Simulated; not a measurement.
Reactions of CH4GaNO, SMILES `[NH2][GaH][CH]=O`.

Gas-phase electronic energies from the program, PBE0-D4/def2-TZVP geometries. CCSD(T)/CBS is the MP2 limit (def2-TZVPP, def2-QZVPP) plus CCSD(T) − MP2 in def2-TZVPP, frozen cores. This one scheme is used for every species. Functionals use def2-TZVPP. B3LYP here is the variant with VWN-RPA as its local correlation; programs differ in this. For Ga, Se outer-core shells are correlated without core-valence functions, which leaves a few kJ/mol of doubt a bond. Scalar relativity is left out up to krypton. Each species was taken in one conformer, which may not be the lowest.

```json
{"reaction": "`[NH2][GaH][CH]=O` + NH₃ → `[NH2][GaH][NH2]` + `C=O`", "CCSD(T)/CBS(def2) (eV)": "-0.62"}
{"reaction": "`[NH2][GaH][CH]=O` + `CC(=N)O[SiH2]O` → `[NH2][GaH][O][SiH2]O` + `CC(=N)C=O`", "CCSD(T)/CBS(def2) (eV)": "?"}
{"reaction": "`[NH2][GaH][CH]=O` + H₂Se → `[NH2][GaH][SeH]` + `C=O`", "CCSD(T)/CBS(def2) (eV)": "-1.34"}
{"reaction": "`[NH2][GaH][CH]=O` → `N=[CH][GaH][OH]`", "CCSD(T)/CBS(def2) (eV)": "-0.16"}
{"reaction": "`[NH2][GaH][CH]=O` + H–F → `O=[CH][GaH][F]` + NH₃", "CCSD(T)/CBS(def2) (eV)": "?"}
{"reaction": "`[NH2][GaH][CH]=O` + `CCN` → `O=[CH][GaH2]` + `CC(N)N`", "CCSD(T)/CBS(def2) (eV)": "1.14"}
{"reaction": "`[NH2][GaH][CH]=O` + `N=CCO` → `N=C[CH2][GaH][NH2]` + `O=CO`", "CCSD(T)/CBS(def2) (eV)": "-1.34"}
{"reaction": "`[NH2][GaH][CH]=O` → `N=[C](O)[GaH2]`", "CCSD(T)/CBS(def2) (eV)": "0.55"}
{"reaction": "`[NH2][GaH][CH]=O` + H₂ → `[NH2][GaH2]` + `C=O`", "CCSD(T)/CBS(def2) (eV)": "-0.40"}
{"reaction": "`[NH2][GaH][CH]=O` + CH₄ → `[CH3][GaH][CH]=O` + NH₃", "CCSD(T)/CBS(def2) (eV)": "?"}
```

Task: Fill in the missing values. (Best estimate.)

Result: the program gave: `[NH2][GaH][CH]=O` + `CC(=N)O[SiH2]O` → `[NH2][GaH][O][SiH2]O` + `CC(=N)C=O`: -1.10 eV; `[NH2][GaH][CH]=O` + H–F → `O=[CH][GaH][F]` + NH₃: -0.36 eV; `[NH2][GaH][CH]=O` + CH₄ → `[CH3][GaH][CH]=O` + NH₃: +0.72 eV.

Largest T1 diagnostic: 0.017, for `O=[CH][GaH2]`.

Wall-clock times of runs on species here (2 to 13 atoms): PBE0-D4/def2-TZVPP single point (23 runs), 0.05 to 5.5 s each on 2 to 4 threads, plus one NVIDIA H100 GPU for one of the runs; PBE0-D4/def2-TZVP vibrational analysis (20 runs), 0.15 s to 3.5 min each on 2 to 4 threads. They ran on various AMD EPYC, Arm Neoverse and Intel Xeon processors (where recorded). Some hosts and some GPUs were shared, so the times are rough. The program was a development build.
